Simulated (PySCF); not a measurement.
Compound: C5H3N2O (doublet state).
SMILES with atom numbers: `[N:1]#[C:2][C@@H:3]1[CH:4][O:5][C@H:6]1[C:7]#[N:8]` (hydrogens: H9 on C3; H10 on C4; H11 on C6)

Method: UKS B3LYP, pcH-1 on C H N O, non-relativistic, mean-field spin-orbit, GIAO in PySCF 2.14.0. Isolated species at its GFN2-xTB geometry, gas phase. Couplings are sensitive to structure, and on GFN2-xTB geometries they can be far from those on DFT ones. No stability test was run, so a lower SCF solution isn't excluded.

Principal values of hyperfine tensors in MHz (contact and dipolar terms together), for some of the nuclei:

```tsv
atom	isotope	A1	A2	A3
C4	13C	121.05	122.40	347.19
H9	1H	64.93	65.86	80.03
C2	13C	53.77	54.51	61.45
O5	17O	-101.45	7.70	10.83
H10	1H	-52.59	-21.64	18.30
C3	13C	-14.67	-13.06	-9.03
H11	1H	4.50	4.98	13.98
C6	13C	-2.99	-2.79	1.89
```

(1) Give the isotropic coupling of each nucleus in MHz and in mT (g = 2.0034), and the anisotropic part.

(2) What spin density at the nucleus of H9 lies behind its contact coupling (g_N = 5.58569)?

(3) N1 (14N, g_N = 0.40376) isn't in the table. Its spin density at the nucleus is 0.002018 bohr⁻³. What is its contact coupling?

(4) Name the largest traceless tensor T of the table and describe it.

(5) What first-order splitting does C4 cause when the field lies along A1, A2 or A3 of its tensor (g taken as isotropic, no quadrupole term)?

Results:

(1) a_iso is a third of the trace, T = A − a_iso, and a(mT) = a(MHz)/(g × 13.996).

| atom | a_iso (MHz) | a_iso (mT) | T1 | T2 | T3 |
| --- | --- | --- | --- | --- | --- |
| C4 | 196.88 | 7.021 | -75.83 | -74.48 | 150.31 |
| H9 | 70.27 | 2.506 | -5.34 | -4.42 | 9.76 |
| C2 | 56.58 | 2.018 | -2.80 | -2.07 | 4.87 |
| O5 | -27.64 | -0.986 | -73.81 | 35.34 | 38.47 |
| H10 | -18.64 | -0.665 | -33.95 | -3.00 | 36.95 |
| C3 | -12.25 | -0.437 | -2.42 | -0.80 | 3.22 |
| H11 | 7.82 | 0.279 | -3.32 | -2.84 | 6.16 |
| C6 | -1.30 | -0.046 | -1.69 | -1.49 | 3.18 |

(2) a_FC = 800.24 MHz bohr³ × g_N × ρ(0)/(2S). With a_FC = 70.27 MHz and 2S = 1, ρ(0) = 0.01572 bohr⁻³. In magnitude that is 4.9 % of the 1/π = 0.318 of a free hydrogen atom.

(3) By the same relation, a_FC = 0.65 MHz. Its full tensor has the principal values -0.60, 0.05, 2.50 MHz.

(4) C4: -75.8, -74.5, 150.3 MHz, axial, in the ratio −1:−1:+2, the form that spin in one p orbital centred on that nucleus gives.

(5) 2 lines (I = 1/2), spaced by |A_i|/(g × 13.996): 4.32, 4.37, 12.38 mT along the axes of A1, A2 and A3.

On one thread of an Intel Xeon at 2.70 GHz, on a shared host, this took 67 s (with the writing of density and orbital grids) and 0.84 GiB of memory at its peak.
